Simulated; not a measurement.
Compare A (`C=CO[SiH2][SiH3]`) with its isomer B (`COC1[SiH2][SiH2]1`).

Computed with an electronic-structure code on PBE0-D4/def2-TZVP structures; ΔE is electronic, products minus reactants. CCSD(T)/CBS adds triple-zeta CCSD(T) − MP2 to the extrapolated MP2 energy (def2 sets, frozen cores). DFT in def2-TZVPP. B3LYP here is the variant with VWN-RPA as its local correlation; programs differ in this. One conformer a species, not always the lowest.

(1) Which isomer does CCSD(T)/CBS put lower? Give the gap. (Estimate.)

(2) Give E(B) − E(A) in kJ/mol with B2PLYP, PBE-D4, LDA (SPW92), MP2/def2-TZVPP, HF/def2-TZVPP, B3LYP-D4, ωB97M-V. (Best estimate.)

(3) Does the order hold for the free energy at 298.15 K (harmonic terms from PBE0-D4)? (An estimate is asked.)

Largest T1 diagnostic: 0.013.

Results:

(1) The calculation gave: A, by 200.3 kJ/mol.

(2) The calculation gave: B2PLYP 207.5, PBE-D4 173.4, LDA (SPW92) 155.9, MP2/def2-TZVPP 197.7, HF/def2-TZVPP 246.7, B3LYP-D4 206.4, ωB97M-V 193.5. None reverses the order clearly.

(3) The program gave: Yes: G(B) − G(A) = +215.4 kJ/mol, for one conformer each. Modes under 60 cm⁻¹, often nearly free rotors, make the harmonic entropy too high.

From BLYP to BHLYP (50 % exact exchange), in def2-TZVPP and without D4, E(B) − E(A) moves by +8.8 kJ/mol. Leaving LDA and LC-ωPBE aside and taking each functional with its dispersion term where it has one, the values, not all of them listed here, spread over 41.7 kJ/mol, from PBE-D4 to BHLYP-D4. LDA lies −19.5 kJ/mol from PBE without D4.

Wall-clock times of runs on species here (13 atoms): PBE-D4/def2-TZVPP single point (2 runs), 3 to 3.3 s each; BHLYP-D4/def2-TZVPP single point (2 runs), 3.9 to 4.3 s each; wB97M-V/def2-TZVPP single point (2 runs), 11 to 15 s each; CCSD(T)/def2-TZVPP single point (2 runs), 3.6 to 4 min each. They ran on 4 threads of Arm Neoverse V1 or Intel Xeon 6975P-C. The hosts were shared with other jobs. The program was a development build.
